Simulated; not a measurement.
A set of 12 reactions (ligand exchange), with CCSD(T)/CBS values in kJ/mol:

```
                                                                                reaction      ΔE
                              `BN(B)C` + `[CH2]1[NH][AlH]1` → `B[N]1[CH2][AlH]1` + `BNC`   -41.0
                       `N[SiH](F)Cl` + `C[SiH](S)Cl` → `C[Si@@H](Cl)S[Si@@H](F)Cl` + NH₃     1.5
             `CN([SiH3])[SiH2]Cl` + `CO[SiH](O)Br` → `CO[SiH](Br)O[SiH3]` + `CN[SiH2]Cl`   -52.3
                               `FBC[SiH3]` + `CO[SiH](O)O` → `CO[SiH](O)O[SiH3]` + `CBF`   -95.9
                                  `OB(O)Cl` + `O=C/C=C\O` → `O[B-]1(O)OC=CC=[O+]1` + HCl    -4.0
                                   `C[BH][GeH3]` + `[NH2][AlH2]` → `CB[NH][AlH2]` + GeH₄  -126.1
                `O/[C]([GaH2])=N/[SiH3]` + `NB1CS1` → `[GaH2][NH]B1CS1` + `O/C=N/[SiH3]`   -53.3
`C=C[Si](O)(O)O[SiH3]` + `[OH][Sc]([F])[F]` → `[F][Sc]([F])[O][SiH3]` + `C=C[Si](O)(O)O`    -8.2
                           `[SiH3]C1NCS1` + `C[SiH](N)S` → `C[SiH](S)N[SiH3]` + `C1NCS1`   -67.7
 `[SiH3][SiH2][S][GeH3]` + `[CH3][AlH][OH]` → `[CH3][AlH][O][SiH2][SiH3]` + `[SH][GeH3]`   -36.1
                                            `[NH2][Mg][Cl]` + H–F → `[NH2][Mg][F]` + HCl    25.0
                        `C=C([SiH3])[NH][AlH2]` + `FCS` → `FC[S][AlH2]` + `C=C(N)[SiH3]`   -22.3
```

Program: an electronic-structure code. Geometries: PBE0-D4/def2-TZVP. ΔE: electronic, gas phase. CCSD(T)/CBS adds triple-zeta CCSD(T) − MP2 to the extrapolated MP2 energy (def2 sets, frozen cores). This one scheme is used for every species. Double bonds are as drawn, so ΔE can hold a change between cis and trans. Functionals use def2-TZVPP. B3LYP here is the variant with VWN-RPA as its local correlation; programs differ in this. For Br, Ga, Ge, Mg, Sc outer-core shells are correlated without core-valence functions, which leaves a few kJ/mol of doubt a bond. Scalar relativity is left out up to krypton. Each species was taken in one conformer, which may not be the lowest. Close contacts that the SMILES don't draw, and that count in the energies: H···Al 1.95 Å in `CB[NH][AlH2]`; Al···F 2.00 Å in `FC[S][AlH2]`.

Give the mean, mean absolute and largest difference (level minus CCSD(T)/CBS, kJ/mol) for: PBE-D4, ωB97X-V, ωB97M-V, B2PLYP, PBE, PBE0, B3LYP, MP2/def2-TZVPP, SCS-MP2/def2-TZVPP, CCSD/def2-TZVPP, CCSD(T)/def2-TZVPP, HF/def2-QZVPP, HF/CBS(def2), CCSD/CBS(def2). (Best estimate.)

The calculation gave: 
```csv
level,mean,mean absolute,largest
PBE-D4,3.4,8.2,14.6
ωB97X-V,-0.8,2.1,-4.7
ωB97M-V,-0.5,2.7,-5.7
B2PLYP,-1.3,4.9,9.0
PBE,3.7,7.3,19.2
PBE0,2.0,4.1,10.3
B3LYP,-0.7,7.0,14.3
MP2/def2-TZVPP,-0.7,2.2,-5.7
SCS-MP2/def2-TZVPP,-2.0,4.0,-9.7
CCSD/def2-TZVPP,-1.4,3.8,-9.0
CCSD(T)/def2-TZVPP,-0.8,2.4,-4.5
HF/def2-QZVPP,-6.3,13.4,-29.4
HF/CBS(def2),-6.4,13.4,-29.7
CCSD/CBS(def2),-0.6,2.4,4.8
```

The largest T1 diagnostic in the set is 0.018, for `O=C/C=C\O` (customary mark 0.02).

CCSD(T)/CBS is a level of theory with its own doubt, and the functionals carry their triple-zeta basis error, so these figures describe this set and don't rank the functionals.

Wall times of runs on species here (2 to 15 atoms): PBE-D4/def2-TZVPP single point (47 runs), 0.2 to 8.5 s each on 2 to 4 threads, plus one NVIDIA H100 GPU for 6 of the runs; wB97X-V/def2-TZVPP single point (47 runs), 0.4 to 28 s each on 2 to 4 threads, plus one NVIDIA H100 GPU for 6 of the runs; wB97M-V/def2-TZVPP single point (47 runs), 0.55 to 30 s each on 2 to 4 threads, plus one NVIDIA H100 GPU for 6 of the runs; CCSD(T)/def2-QZVPP single point (7 runs), 0.75 to 77 s each on 2 threads, plus one NVIDIA H100 GPU for 2 of the runs; PBE0-D4/def2-TZVP relaxation (47 runs), 0.65 s to 3 min each on 2 to 4 threads, plus one NVIDIA H100 GPU for 8 of the runs; PBE0-D4/def2-TZVP vibrational analysis (35 runs), 1.2 s to 4 min each on 2 to 4 threads, plus one NVIDIA H100 GPU for one of the runs. They ran on various AMD EPYC, Arm Neoverse and Intel Xeon processors (where recorded). Some hosts and some GPUs were shared, and the program was a development build.
